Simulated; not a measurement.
`B[S][Al]([F])[F]` + `NC(=O)S` → `BNC(=O)S` + `[F][Al]([F])[SH]`  (ligand exchange at a B–S bond)

Program: an electronic-structure code. Geometries: PBE0-D4/def2-TZVP. ΔE: electronic, gas phase. CBS: MP2 limit from def2 TZ/QZ plus the TZ coupled-cluster correction, frozen cores. DFT in def2-TZVPP. B3LYP here is the variant with VWN-RPA as its local correlation; programs differ in this. One conformer a species, not always the lowest. Close contacts that the SMILES don't draw, and that count in the energies: H···Al 1.92 Å in `B[S][Al]([F])[F]`.

| level | ΔE (kJ/mol) | difference from CCSD(T)/CBS |
| --- | --- | --- |
| PBE-D4 | -22.2 | 7.7 |
| r2SCAN-D4 | -22.5 | 7.4 |
| B3LYP-D4 | -40.2 | -10.3 |
| revPBE | -24.6 | 5.3 |
| BLYP | -42.0 | -12.1 |
| PBE0 | -24.5 | 5.4 |
| B3LYP | -41.2 | -11.3 |
| r2SCANh | -23.2 | 6.7 |
| BHLYP | -44.9 | -15.0 |
| CAM-B3LYP | -42.9 | -13.0 |
| HF/def2-SVP | -61.1 | -31.2 |
| MP2/def2-SVP | -33.2 | -3.3 |
| CCSD/def2-SVP | -39.2 | -9.3 |
| HF/def2-TZVPP | -58.3 | -28.4 |
| MP2/def2-TZVPP | -31.4 | -1.5 |
| HF/CBS(def2) | -57.9 | -28.0 |
| CCSD(T)/CBS | -29.9 | 0 |

(1) What do rigid-rotor, harmonic-oscillator terms from PBE0-D4/def2-TZVP frequencies (298.15 K, 1 bar) make of the CCSD(T)/CBS value? (Estimate.)

Largest T1 diagnostic among the species: 0.016.

Answers

(1) The calculation gave: ΔZPE = -3.7 kJ/mol, ΔH = -33.8 kJ/mol, ΔS = 3 J/(mol·K), ΔG = -34.7 kJ/mol.

Leaving LDA and LC-ωPBE aside and taking each functional with its dispersion term where it has one, the values, not all of them listed here, spread over 21.3 kJ/mol, from BHLYP-D4 to PBE-D4. LDA lies +4.7 kJ/mol from PBE without D4. In def2-TZVPP, CCSD(T) changes the Hartree–Fock value by +24.0 kJ/mol (the triples alone add +4.4 kJ/mol) and MP2 changes it by +26.9 kJ/mol.

CCSD(T)/CBS has its own doubt, a few kJ/mol and more with outer-core shells, so smaller differences from it don't rank the levels.

Wall times of runs on species here (5 to 9 atoms): PBE-D4/def2-TZVPP single point (4 runs), 0.9 to 3.1 s each; BHLYP-D4/def2-TZVPP single point (4 runs), 1.1 to 4 s each; CCSD(T)/def2-SVP single point (4 runs), 0.7 to 4.1 s each; B3LYP-D4/def2-TZVPP single point (4 runs), 1.4 to 6 s each; PBE0-D4/def2-TZVP relaxation (4 runs), 10 to 31 s each; PBE0-D4/def2-TZVP vibrational analysis (4 runs), 26 s to 2.1 min each. They ran on 2 threads of various Arm Neoverse and Intel Xeon processors (where recorded). Some hosts were shared, so the times are rough. The program was a development build.
